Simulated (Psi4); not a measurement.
C₄H₁₀N (SMILES CC(C)(C)[NH]), doublet, at a GFN2-xTB geometry; HF/6-31G run with Psi4.

The Psi4 input:
```
memory 2 GB

molecule mol {
0 2
C     0.190152    1.210247   -0.903000
C     0.032423    0.042084    0.081521
C     0.525505   -1.264212   -0.615434
C    -1.446349   -0.163961    0.454907
N     0.773886    0.156890    1.262454
H    -0.401783    1.040118   -1.799228
H    -0.145686    2.134156   -0.435420
H     1.233047    1.329205   -1.193558
H     0.431501   -2.099784    0.071159
H    -0.080138   -1.443924   -1.499529
H     1.568251   -1.159588   -0.903888
H    -1.527983   -0.958470    1.190197
H    -1.842048    0.749692    0.890919
H    -2.029092   -0.420899   -0.425610
H     1.566350    0.786318    1.159818
}

set {
  basis 6-31g
  reference uhf
}

energy('scf')
print_variables()
```

Output, abridged:

```
   => Loading Basis Set <=

    Name: 6-31G
    Role: ORBITAL
    Keyword: BASIS

         ---------------------------------------------------------
                                   SCF
               by Justin Turney, Rob Parrish, Andy Simmonett
                          and Daniel G. A. Smith
                              UHF Reference
         ---------------------------------------------------------

  ==> Geometry <==

    Molecular point group: c1
    Full point group: C1

    Geometry (in Angstrom), charge = 0, multiplicity = 2:

       Center              X                  Y                   Z               Mass
    ------------   -----------------  -----------------  -----------------  -----------------
         C            0.173221566500     1.209645950736    -0.943592747166    12.000000000000
         C            0.015492566500     0.041482950736     0.040928252834    12.000000000000
         C            0.508574566500    -1.264813049264    -0.656026747166    12.000000000000
         C           -1.463279433500    -0.164562049264     0.414314252834    12.000000000000
         N            0.756955566500     0.156288950736     1.221861252834    14.003074004430
         H           -0.418713433500     1.039516950736    -1.839820747166     1.007825032230
         H           -0.162616433500     2.133554950736    -0.476012747166     1.007825032230
         H            1.216116566500     1.328603950736    -1.234150747166     1.007825032230
         H            0.414570566500    -2.100385049264     0.030566252834     1.007825032230
         H           -0.097068433500    -1.444525049264    -1.540121747166     1.007825032230
         H            1.551320566500    -1.160189049264    -0.944480747166     1.007825032230
         H           -1.544913433500    -0.959071049264     1.149604252834     1.007825032230
         H           -1.858978433500     0.749090950736     0.850326252834     1.007825032230
         H           -2.046022433500    -0.421500049264    -0.466202747166     1.007825032230
         H            1.549419566500     0.785716950736     1.119225252834     1.007825032230

  Running in c1 symmetry.

  Rotational constants: A =      0.16363  B =      0.16020  C =      0.15098 [cm^-1]
  Rotational constants: A =   4905.42578  B =   4802.58081  C =   4526.33285 [MHz]
  Nuclear repulsion =  190.835041985740673

  Charge       = 0
  Multiplicity = 2
  Electrons    = 41
  Nalpha       = 21
  Nbeta        = 20

  ==> Algorithm <==

[...]
   @DF-UHF iter  10:  -211.60746899458894   -2.62912e-07   3.06177e-06 DIIS
   @DF-UHF iter  11:  -211.60746931459397   -3.20005e-07   1.79283e-06 DIIS
   @DF-UHF iter  12:  -211.60746944739523   -1.32801e-07   9.13823e-07 DIIS
  Energy and wave function converged.

  ==> Post-Iterations <==

   @Spin Contamination Metric:   9.412199343E-03
   @S^2 Expected:                7.500000000E-01
   @S^2 Observed:                7.594121993E-01
   @S   Expected:                5.000000000E-01
   @S   Observed:                5.000000000E-01

    Orbital Energies [Eh]
    ---------------------

    Alpha Occupied:

[...]
    Alpha Virtual:

[...]
    Beta Occupied:

[...]
    Beta Virtual:

[...]
    Final Occupation by Irrep:
              A
    DOCC [    20 ]
    SOCC [     1 ]
    NA   [    21 ]
    NB   [    20 ]

  @DF-UHF Final Energy:  -211.60746944739523

   => Energetics <=

    Nuclear Repulsion Energy =            190.8350419857406735
    One-Electron Energy =                -663.0253017306067704
    Two-Electron Energy =                 260.5827902974708650
    Total Energy =                       -211.6074694473952604

  UHF NO Occupations:
  HONO-2 :   19  A 1.9987114
  HONO-1 :   20  A 1.9981965
  HONO-0 :   21  A 1.0000000
  LUNO+0 :   22  A 0.0018035
  LUNO+1 :   23  A 0.0012886
  LUNO+2 :   24  A 0.0010737
  LUNO+3 :   25  A 0.0003617

Computation Completed

Properties will be evaluated at   0.000000,   0.000000,   0.000000 [a0]

Properties computed using the SCF density matrix

 Multipole Moments:

 ------------------------------------------------------------------------------------
     Multipole            Electronic (a.u.)      Nuclear  (a.u.)        Total (a.u.)
 ------------------------------------------------------------------------------------

 L = 1.  Multiply by 2.5417464519 to convert [e a0] to [Debye]
 Dipole X            :          1.4223625           -1.3117360            0.1106266
 Dipole Y            :          0.3629822           -0.0465648            0.3164174
 Dipole Z            :          2.4335009           -3.1450724           -0.7115714
 Magnitude           :                                                    0.7865698

 ------------------------------------------------------------------------------------

  Variable Map:
  ----------------------------------------------------------------------------
[...]
  Array Variable Map:
  ----------------------------------------------------------------------------
[...]
[...]
```
